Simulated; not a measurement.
Isomers of CH6FNSi, relaxed with PBE0-D4/def2-TZVP; electronic energies, one conformer each and not always the lowest. Functionals use def2-TZVPP; CBS adds triple-zeta CCSD(T) − MP2 to the MP2 limit of def2-TZVPP and def2-QZVPP.

Problem. Order them by energy at frozen-core CCSD(T)/CBS, lowest first. (An estimate is asked.)
A. `CN[SiH2]F`
B. `NC(F)[SiH3]`
C. `FCN[SiH3]`

Solution. A (0.0 kJ/mol), C (207.3 kJ/mol), B (274.2 kJ/mol).

Problem. How do MP2/CBS(def2), r2SCAN-D4, B3LYP-D4, ωB97M-V place them (kJ/mol, against `CN[SiH2]F`)? (Best estimate.)

Solution. Computed: 
```json
{"isomer": "`FCN[SiH3]`", "MP2/CBS(def2)": "216.4", "r2SCAN-D4": "198.1", "B3LYP-D4": "197.2", "ωB97M-V": "199.4"}
{"isomer": "`NC(F)[SiH3]`", "MP2/CBS(def2)": "287.0", "r2SCAN-D4": "260.4", "B3LYP-D4": "262.0", "ωB97M-V": "263.4"}
```

B3LYP here is the variant with VWN-RPA as its local correlation; programs differ in this.

Wall times of runs on species here (10 atoms): PBE0-D4/def2-TZVPP single point (3 runs), 3.2 to 4.2 s each; PBE0-D4/def2-TZVP vibrational analysis (3 runs), 2.4 to 3.2 min each. They ran on 2 threads of AMD EPYC 7R13 or Arm Neoverse V1. The hosts were shared, and the program was a development build.
